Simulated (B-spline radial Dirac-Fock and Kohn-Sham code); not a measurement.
Md⁸⁴⁺: scattering cross sections and density moments

System: Md⁸⁴⁺ in the configuration [Ne] 3s2 3p5.

Level of theory: relativistic Hartree-Fock (Dirac-Fock) wave functions, averaged over the configuration; a B-spline atomic structure program.

- Sum of ⟨r⟩: 1.253 bohr
- Sum of ⟨r²⟩: 0.1443 bohr²
- Sum of ⟨1/r⟩: 638.38 per bohr
- Langevin diamagnetic susceptibility: -0.114 × 10⁻⁶ cm³/mol
- Lamb shielding (α²/3)Σ⟨1/r⟩: 11330 ppm

Coherent scattering is the Thomson cross section weighted by f₀², without anomalous dispersion; incoherent scattering is Klein-Nishina weighted by S. The Lamb formula is the non-relativistic shielding expression. Electron correlation is left out. A dash stands where the photon energy is too low for the impulse approximation behind that column.

```
hν (keV)  coherent (b)  incoherent (b)  incoherent per electron (b)
       2         191.9               –                            –
  8.0478         187.3               –                            –
      10         184.7               –                            –
 17.4793         170.9               –                            –
      50         96.49               –                            –
     100         46.10           4.198                        0.247
     200         17.34           4.840                        0.285
     500         3.847           4.298                        0.253
```

Incoherent scattering overtakes coherent scattering between 200 and 500 keV.

Values without a named source are computed, but for edge energies of neutral atoms, which are taken from tables.
